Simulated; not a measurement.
`[OH][InH][ZnH]` + `C[SiH2]N` → `C[SiH2][NH][ZnH]` + `[OH][InH2]` at 298.15 K and 1 bar (cleavage of the Zn–In bond).

Program: an electronic-structure code. Geometries: PBE0-D4/def2-TZVP. ΔE: electronic, gas phase. CCSD(T)/CBS is the MP2 limit (def2-TZVPP, def2-QZVPP) plus CCSD(T) − MP2 in def2-TZVPP, frozen cores. Elements past krypton have def2 core potentials. For In outer-core shells are correlated without core-valence functions, which leaves a few kJ/mol of doubt a bond. Scalar relativity is left out up to krypton. Each species was taken in one conformer, which may not be the lowest.

```tsv
species	CCSD(T)/CBS energy (Eh)	H − E (kJ/mol)	S (J/(mol·K))
`[OH][InH][ZnH]`	-2045.17442	84.7	338.2
`C[SiH2]N`	-386.08232	225.7	304.4
`C[SiH2][NH][ZnH]`	-2164.46335	220.6	357.3
`[OH][InH2]`	-266.78179	78.4	275.9
```

H − E and S are ideal-gas, rigid-rotor, harmonic terms from PBE0-D4/def2-TZVP, for one conformer and one mirror image of each species. 1 Eh = 2625.50 kJ/mol, R = 8.31446 J/(mol·K).

Problem. By hand: ΔE, ΔH, ΔS and ΔG.

Solution. ΔE = (-2164.46335) + (-266.78179) − (-2045.17442) − (-386.08232) = 0.01160 Eh = 30.5 kJ/mol. Δ(H − E) = 220.6 + 78.4 − 84.7 − 225.7 = -11.4, so ΔH = 19.1 kJ/mol. ΔS = 357.3 + 275.9 − 338.2 − 304.4 = -9.4 J/(mol·K). ΔG = 19.1 − 298.15 × (-9.4)/1000 = 21.9 kJ/mol.

Problem. By hand: the equilibrium constant, and the temperature at which ΔG would vanish if ΔH and ΔS stayed fixed.

Solution. log₁₀ K = −ΔG/(RT ln 10) = -3.8. ΔH and −TΔS have one sign here, so there is no such temperature.

The number of gas molecules stays the same, so ΔS is small and ΔH decides. A doubt of 5 kJ/mol in ΔE shifts log₁₀ K by 0.9 here. Other conformers and mirror images would add mixing entropy, several J/(mol·K) or more a flexible species. Modes under 60 cm⁻¹, often nearly free rotors, make the harmonic entropy too high. These are equilibria of isolated gas molecules and say nothing of rates. Largest T1 diagnostic: 0.017 (customary marks: 0.02 for closed shells, 0.045 for open ones).

ΔS is within the doubt of such terms, so its sign, and with it that verdict, could turn.

Wall-clock times of runs on species here (5 to 11 atoms): PBE0-D4/def2-TZVPP single point (4 runs), 0.96 to 2.9 s each on 2 to 4 threads; CCSD(T)/def2-QZVPP single point, 5 s on one NVIDIA H100 GPU, with 2 threads; MP2/def2-QZVPP single point, 18 s on 2 threads; PBE0-D4/def2-TZVP relaxation (4 runs), 7.5 to 52 s each on 2 to 4 threads; CCSD(T)/def2-TZVPP single point (2 runs), 9 to 50 s each on 2 threads; PBE0-D4/def2-TZVP vibrational analysis (4 runs), 24 s to 2.6 min each on 2 to 4 threads. They ran on various AMD EPYC, Arm Neoverse and Intel Xeon processors (where recorded). Some hosts and some GPUs were shared, so the times are rough. The program was a development build.
